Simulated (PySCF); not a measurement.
Constitutional and geometric isomers with formula C3H8Si2. Gas-phase values, no solvent. One relaxed conformer stands for each flexible species; it need not be the lowest. Strings in code marks are SMILES.

The HOMO–LUMO gap from two functionals at the same geometries (B3LYP-D3(BJ)/def2-TZVP), both in PySCF: PBE-D3(BJ)/def2-TZVP and ωB97X-D3(BJ)/def2-TZVP. 

```
species                ωB97X-D3(BJ)/def2-TZVP (eV)
---------------------  ---------------------------
`CC1=C[Si@@H]1[SiH3]`                        11.12
`[SiH2]=C=C[SiH2]C`                           9.03
`[SiH2]=C=CC[SiH3]`                           9.32
```

### Question
What does PBE-D3(BJ)/def2-TZVP give for each?

### Answer

- `CC1=C[Si@@H]1[SiH3]`: 4.84
- `[SiH2]=C=C[SiH2]C`: 3.19
- `[SiH2]=C=CC[SiH3]`: 3.42
Over these rows, drawn at random from the members with no instability flagged (it was tested for open shells, ions and some series alone), PBE minus ωB97X-D3(BJ): mean -6.00 eV, from -6.28 eV to -5.83 eV.
